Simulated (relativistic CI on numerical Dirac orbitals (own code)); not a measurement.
## One change at a time: Bh⁹⁰⁺

Base calculation: Dirac-Coulomb-Breit CI, orbitals from a KLI potential per configuration, a model potential for QED, unscaled Slater integrals.

Configurations in the expansion (outside the closed core [Ne]): 3s2 3p5, 3s2 3p4 3d, 3s 3p6, 3s 3p5 3d, 3s 3p4 3d2, 3p6 3d, 3s2 3p4 4s, 3s2 3p3 3d 4p, 3s2 3p4 4p, 3s 3p4 3d 4s, 3p6 4s, 3s2 3p4 4d, 3s2 3p3 3d 4s, 3s2 3p2 3d2 4s, 3s 3p3 3d2 4s, 3s2 3p2 3d 4s2, 3s2 3p2 3d 4s 4p, 3s2 3p2 3d 4s 4d. Double excitations out of closed p, d and f shells are left out; levels of such configurations are missing from the list, as are those of other unlisted configurations, and high levels can miss mixing partners.

Variants: (1) valence Slater integrals scaled by 0.9; (2) one mean potential for all configurations. Shifts of the energy above 3s2 3p5 2P°_3/2, in eV, for the lowest level and the first level of each name with at least 55 % of one term (blank where a level changes its place among those of its configuration and J or its character, or is not in the variant):

```tsv
Level	Base	Δ(1)	Δ(2)
3s2 3p5 2P°_3/2	0.00	0.00	0.00
3s2 3p4 3d 4F_9/2	814.15	+1.87	-0.84
3s2 3p4 3d 2P_1/2	831.19	+0.67	-0.84
3s2 3p4 3d 2D_5/2	863.11	-2.58	-0.84
3s2 3p5 2P°_1/2	2274.04	+0.49	0.00
3s2 3p4 3d 4D_1/2	2637.33	+4.70	-0.64
3s2 3p4 3d 2G_7/2	2657.84	+1.95	-0.83
3s 3p5 3d 4P°_1/2	3003.84	+5.70	-0.60
3s 3p5 3d 2P°_1/2	3084.48	-2.54	-0.59
3s 3p5 3d 2F°_5/2	3085.51	-2.70	-0.59
3s2 3p4 3d 2G_9/2	3091.30	+1.43	-0.83
3s 3p5 3d 2D°_3/2	3092.16	-3.10	-0.59
3s 3p5 3d 4F°_9/2	3438.97	+4.33	-0.62
3s 3p4 3d2 4F_3/2	3446.79	+2.52	-1.22
3s 3p5 3d 4D°_7/2	3471.35	+1.29	-0.62
3s 3p5 3d 2P°_3/2	3558.24	-7.29	-0.62
```

At this charge energies of transitions that change n are usually good to better than 1 %, and those within a shell (Δn = 0) to a few per cent.

Ionisation energy from the two ground configurations alone: base 14098.2 eV. The NIST ASD value (theoretical) is 14100 eV.

LS names give the leading component of a level, which can be under half, so a name can repeat, a term be missing and a line seem to break the LS rules.

Timing: 3 timed runs behind this took 1.1 to 1.3 s of wall time each, on one thread of Arm Neoverse V2. The hosts were shared with other jobs, which can slow a run.
